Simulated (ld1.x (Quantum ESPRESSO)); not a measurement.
**Configuration tests for cobalt (TM)**

```
Element                 : cobalt (Co)
Generator               : ld1.x (Quantum ESPRESSO) 7.5
Type                    : norm-conserving Troullier–Martins (Kleinman–Bylander form)
Functional              : PBE
Relativity              : scalar-relativistic
Frozen core             : [Ne]
Valence charge          : 17
Reference configuration : 3s2 3p6 3d7 4s1.75 4p0.25
Partial waves           : 3s (bound): rc 1.30 bohr; 3p (bound): rc 1.05 bohr; 3d (bound): rc 1.45 bohr
Local potential         : the d channel
Core correction         : Bessel-smoothed model core inside 0.50 bohr
```

Occupied shells without a wave of their own: 4p, 4s. They enter only through the test configuration that unscreens the potential, and ld1.x also counts them in the model core charge.

Energies are relative to the spin-unpolarised reference configuration 3s2 3p6 3d7 4s1.75 4p0.25; without spin polarisation the order of configurations can differ from experiment.

ld1.x takes every shell without a wave as core, so the model core holds the 4p, 4s electrons as well and exchange and correlation see them twice. This cancels in the reference configuration, but the file is broken for other ones, and its errors say nothing about a proper core correction.

```
  valence configuration  charge  ΔE all-electron (eV)  error AE − PS (meV)
    3s2 3p6 3d7 4s2 4p0       0                -1.057                 +170
    3s2 3p6 3d7 4s1 4p0      +1                 7.973                 -697
    3s2 3p6 3d7 4s0 4p0      +2                24.759                -2505
    3s1 3p6 3d7 4s2 4p0      +1               109.445                 +498
    3s2 3p6 3d6 4s2 4p1       0                 8.603                 +214
3s2 3p6 3d7.5 4s1.5 4p0       0                -2.018                  -90
    3s2 3p6 3d8 4s0 4p0      +1                 5.414                -1245
```

Levels in the configuration 3s2 3p6 3d7 4s0 4p0:

```
level  all-electron (eV)  pseudo (eV)
   3s           -121.480     -123.340
   3p            -84.732      -86.399
   3d            -27.064      -28.536
```

These tests converged, but a pseudo level misses the all-electron one widely, so the file describes the atom poorly there or has found another state: 3s2 3p6 3d7 4s0 4p0: empty 4s by 2.4 eV.

The potential misses its own reference levels by up to 0.6 eV.

The calculation behind this took 1.7 s of wall time on one thread (processor not recorded).
